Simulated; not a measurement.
Level of theory: PBE0-D3(BJ)/def2-SVPD // PBE-D3(BJ)/def2-SVP. Isolated molecules, 0 K electronic values unless said otherwise.  In the def2 sets, heavy atoms carry core potentials.

Reference species: RuB9- wheel (charge -1, multiplicity 1; the boron ring is slightly puckered in this geometry, not flat).

| Property | Value |
|---|---|
| coordination number | 9 |
| HOMO | -2.66 eV |
| mean distance from the central atom to its bonded neighbours | 2.257 Å |

After one change: the HOMO increases by 0.91 eV; the mean distance from the central atom to its bonded neighbours increases by 0.219 Å.

### Question
What was changed between the two runs? The new species is one of these.
A. TaB10- wheel
B. NbB10- wheel
C. RhB18- drum

### Answer
C, RhB18- drum
